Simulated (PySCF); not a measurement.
PySCF input:

```python
from pyscf import gto, scf, dft

mol = gto.M(
    atom='''
    C     0.06567943   -0.05106793    0.99398567
    Br    0.83648219    1.31722774   -0.07339264
    Br   -0.84774152   -1.30847324   -0.09700491
    ''',
    basis='def2-tzvpd',
    charge=0,
    spin=0,
    verbose=4,
)

mf = dft.RKS(mol, xc='m06l').density_fit(auxbasis='def2-universal-jkfit')
mf.grids.level = 4
mf.conv_tol = 1e-9
mf.max_cycle = 100
mf.max_memory = 1500
mf.kernel()
if not mf.converged:
    mf = mf.newton()
    mf.kernel(mf.make_rdm1())
mf.analyze()
```

Task: What final total energy does it print?

Result: -5186.12831 Eh (M06-L/def2-TZVPD).
